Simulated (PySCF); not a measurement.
A geometry optimisation, step by step.

Compound: Rh(SiCl3)(CO)4, C4Cl3O4RhSi (singlet state).
Bonds: Rh1–Si2, Rh1–C6, Rh1–C8, Rh1–C10, Rh1–C12, Si2–Cl3, Si2–Cl4, Si2–Cl5, C6–O7, C8–O9, C10–O11, C12–O13.

Method: PBE0-D3(BJ)/def2-SVP geometry optimisation, gas phase, def2 core potentials past Kr (PySCF 2.14.0); density fitting, grid level 1; the optimiser is geomeTRIC in internal coordinates, started from a GFN2-xTB structure with every atom displaced at random (about 0.03 Å). The frame can shift and turn from step to step; on so coarse a grid that alone can change the energy by a few meV, and forces under 0.02 eV/Å are noise.

Step 0: E = -60743.5155 eV, largest atomic force 6.309 eV/Å
```
atom  x, y, z in Å  |  force x, y, z in eV/Å
Rh1     0.062   -0.069   -0.634   -1.370   1.764   0.669
Si2    -0.021   -0.016    1.792    0.827   0.632   0.033
Cl3     0.904   -1.626    2.633    0.370  -0.548   0.154
Cl4     1.006    1.642    2.668   -0.609  -0.638  -0.587
Cl5    -1.892   -0.063    2.635   -0.313   0.223  -0.146
C6     -0.007    0.042   -2.539    0.481  -0.632  -0.073
O7      0.034    0.035   -3.668   -0.184   0.236  -0.769
C8      2.007    0.002   -0.537   -6.144  -0.017  -0.210
O9      3.090   -0.019   -0.398    6.281  -0.068   0.581
C10    -0.991    1.692   -0.489   -0.112   0.436   0.303
O11    -1.581    2.672   -0.425    0.732  -1.292  -0.124
C12    -0.957   -1.692   -0.515   -1.768  -2.578   0.201
O13    -1.623   -2.650   -0.502    1.808   2.482  -0.031
```

Step 1: E = -60743.9316 eV, largest atomic force 1.282 eV/Å
```
atom  x, y, z in Å  |  force x, y, z in eV/Å
Rh1     0.024   -0.044   -0.650   -0.341   0.935   0.461
Si2     0.001   -0.050    1.731    0.355   0.295   0.172
Cl3     0.957   -1.683    2.543    0.029  -0.093   0.027
Cl4     0.984    1.617    2.534   -0.256  -0.313  -0.186
Cl5    -1.896   -0.042    2.533   -0.084   0.034  -0.037
C6     -0.008    0.024   -2.599    0.287  -0.370  -0.163
O7      0.018    0.035   -3.733   -0.111   0.118  -0.002
C8      1.967    0.036   -0.423   -1.243  -0.215  -0.228
O9      3.079    0.028   -0.243    1.195   0.079   0.119
C10    -0.961    1.669   -0.457    0.237  -0.371  -0.040
O11    -1.534    2.644   -0.370   -0.055   0.078   0.022
C12    -0.983   -1.670   -0.452   -0.228  -0.449  -0.215
O13    -1.618   -2.617   -0.392    0.215   0.271   0.071
```

Step 2: E = -60743.9743 eV, largest atomic force 0.320 eV/Å
```
atom  x, y, z in Å  |  force x, y, z in eV/Å
Rh1     0.032   -0.013   -0.617   -0.021   0.138  -0.143
Si2    -0.011   -0.039    1.757    0.124   0.061  -0.027
Cl3     0.925   -1.684    2.585   -0.038   0.026  -0.022
Cl4     0.922    1.622    2.560    0.017  -0.007   0.032
Cl5    -1.938   -0.015    2.494   -0.041  -0.043   0.020
C6      0.016    0.017   -2.580    0.090  -0.061  -0.185
O7      0.022    0.036   -3.715   -0.038   0.011   0.152
C8      1.979    0.017   -0.470    0.173  -0.128   0.215
O9      3.112    0.001   -0.356   -0.219   0.061  -0.101
C10    -0.950    1.657   -0.433    0.147  -0.198   0.031
O11    -1.534    2.626   -0.346   -0.167   0.272   0.022
C12    -0.964   -1.663   -0.457    0.122   0.130  -0.037
O13    -1.580   -2.615   -0.399   -0.150  -0.262   0.043
```

Step 3: E = -60743.9830 eV, largest atomic force 0.217 eV/Å
```
atom  x, y, z in Å  |  force x, y, z in eV/Å
Rh1     0.023   -0.007   -0.624    0.025   0.052  -0.050
Si2    -0.001   -0.029    1.751    0.002   0.010  -0.015
Cl3     0.935   -1.681    2.561   -0.011   0.007  -0.009
Cl4     0.936    1.622    2.561    0.016   0.015   0.025
Cl5    -1.926   -0.021    2.499   -0.015  -0.016   0.011
C6      0.022    0.010   -2.590    0.039   0.006  -0.013
O7      0.027    0.027   -3.724   -0.015  -0.009   0.038
C8      1.964    0.014   -0.442    0.176  -0.080   0.082
O9      3.097    0.005   -0.324   -0.203   0.040  -0.066
C10    -0.957    1.666   -0.435    0.006  -0.042  -0.015
O11    -1.541    2.637   -0.345   -0.014   0.046   0.016
C12    -0.970   -1.668   -0.465   -0.015   0.013  -0.027
O13    -1.579   -2.626   -0.401    0.007  -0.043   0.025
```

Step 4: E = -60743.9848 eV, largest atomic force 0.085 eV/Å
```
atom  x, y, z in Å  |  force x, y, z in eV/Å
Rh1     0.022   -0.001   -0.626    0.001   0.003  -0.002
Si2    -0.005   -0.023    1.749   -0.020   0.008   0.000
Cl3     0.926   -1.682    2.550    0.009  -0.008   0.003
Cl4     0.931    1.620    2.576   -0.002   0.002   0.001
Cl5    -1.933   -0.029    2.494    0.006   0.006   0.001
C6      0.029    0.008   -2.592    0.002   0.029   0.051
O7      0.032    0.020   -3.726    0.000  -0.014  -0.026
C8      1.961    0.010   -0.443    0.069  -0.032   0.038
O9      3.094    0.007   -0.338   -0.067   0.017  -0.030
C10    -0.957    1.673   -0.436   -0.028   0.018  -0.027
O11    -1.539    2.645   -0.343    0.032  -0.033   0.009
C12    -0.967   -1.668   -0.460   -0.050  -0.027  -0.029
O13    -1.565   -2.632   -0.384    0.049   0.030   0.013
```

Step 5: E = -60743.9855 eV, largest atomic force 0.046 eV/Å
```
atom  x, y, z in Å  |  force x, y, z in eV/Å
Rh1     0.020    0.001   -0.625    0.006  -0.020   0.004
Si2    -0.009   -0.019    1.750   -0.028  -0.005   0.001
Cl3     0.923   -1.678    2.550    0.009  -0.007   0.005
Cl4     0.928    1.624    2.580   -0.002   0.003  -0.004
Cl5    -1.936   -0.025    2.496    0.010   0.007  -0.004
C6      0.033    0.009   -2.590   -0.009   0.031   0.032
O7      0.036    0.018   -3.724    0.005  -0.011  -0.028
C8      1.958    0.004   -0.440   -0.015  -0.004   0.010
O9      3.092    0.006   -0.347    0.021   0.003  -0.008
C10    -0.959    1.673   -0.437   -0.019   0.025  -0.015
O11    -1.537    2.647   -0.341    0.021  -0.025   0.003
C12    -0.965   -1.671   -0.465   -0.026  -0.013  -0.001
O13    -1.554   -2.641   -0.385    0.026   0.015   0.003
```

Step 6: E = -60743.9856 eV, largest atomic force 0.043 eV/Å
```
atom  x, y, z in Å  |  force x, y, z in eV/Å
Rh1     0.020    0.000   -0.625   -0.003  -0.018   0.009
Si2    -0.014   -0.018    1.750   -0.012  -0.004   0.003
Cl3     0.918   -1.677    2.552    0.002   0.000   0.002
Cl4     0.922    1.625    2.579    0.000   0.002  -0.003
Cl5    -1.942   -0.022    2.494    0.007   0.002  -0.003
C6      0.035    0.011   -2.589   -0.009   0.012   0.003
O7      0.039    0.018   -3.723    0.005  -0.003  -0.007
C8      1.958    0.003   -0.441   -0.042   0.004   0.000
O9      3.092    0.008   -0.356    0.043  -0.002   0.003
C10    -0.958    1.673   -0.439   -0.004   0.010  -0.005
O11    -1.533    2.649   -0.339    0.006  -0.008  -0.001
C12    -0.963   -1.674   -0.463    0.001   0.005  -0.002
O13    -1.544   -2.647   -0.379    0.006   0.000   0.001
```

Step 7: E = -60743.9856 eV, largest atomic force 0.021 eV/Å
```
atom  x, y, z in Å  |  force x, y, z in eV/Å
Rh1     0.019   -0.001   -0.625   -0.003  -0.005   0.004
Si2    -0.016   -0.018    1.751   -0.002  -0.002   0.001
Cl3     0.917   -1.675    2.555   -0.002   0.003   0.000
Cl4     0.920    1.627    2.577    0.000   0.001  -0.001
Cl5    -1.944   -0.020    2.495    0.002  -0.001  -0.001
C6      0.035    0.012   -2.588   -0.004  -0.001  -0.009
O7      0.041    0.019   -3.723    0.003   0.001   0.005
C8      1.957    0.002   -0.439   -0.021   0.004  -0.003
O9      3.091    0.008   -0.355    0.020  -0.003   0.004
C10    -0.957    1.673   -0.440    0.003   0.000   0.002
O11    -1.531    2.649   -0.341   -0.002   0.003  -0.002
C12    -0.962   -1.676   -0.464    0.008   0.006   0.002
O13    -1.539   -2.652   -0.380   -0.002  -0.006   0.000
```

Task: Summarise the path.

Result: The energy falls by 45.36 kJ/mol from step 0 to step 7; nine tenths of that is first reached at step 2. It falls at every step. The largest force goes from 6.309 to 0.021 eV/Å. Among the bonds Rh1–C10 changes most, from 2.057 to 1.947 Å; the atoms move by 0.094 Å rms after alignment.

Task: Follow the three bonds and two angles with the largest change from start to end.

Result: 
```tsv
step	E above end (kJ/mol)	largest force (eV/Å)	Rh1–C10 (Å)	Si2–Cl4 (Å)	Rh1–C6 (Å)	Si2–Rh1–C6 (°)	Rh1–C6–O7 (°)
0	45.36	6.309	2.057	2.139	1.910	173.9	174.4
1	5.21	1.282	1.985	2.095	1.950	177.6	177.3
2	1.09	0.320	1.947	2.067	1.964	178.5	179.2
3	0.26	0.217	1.949	2.064	1.967	179.4	179.5
4	0.08	0.085	1.948	2.065	1.966	179.5	179.6
5	0.01	0.046	1.947	2.065	1.965	179.6	179.7
6	0.01	0.043	1.946	2.065	1.964	179.6	179.8
7	0.00	0.021	1.947	2.065	1.964	179.6	179.8
```

What follows is the cost of the whole optimisation. Hardware: Arm Neoverse V2, one thread, no GPU, shared host with 96 logical CPUs at a one-minute load of 54. Cost: 6.5 min, 1.3 GiB resident at most.
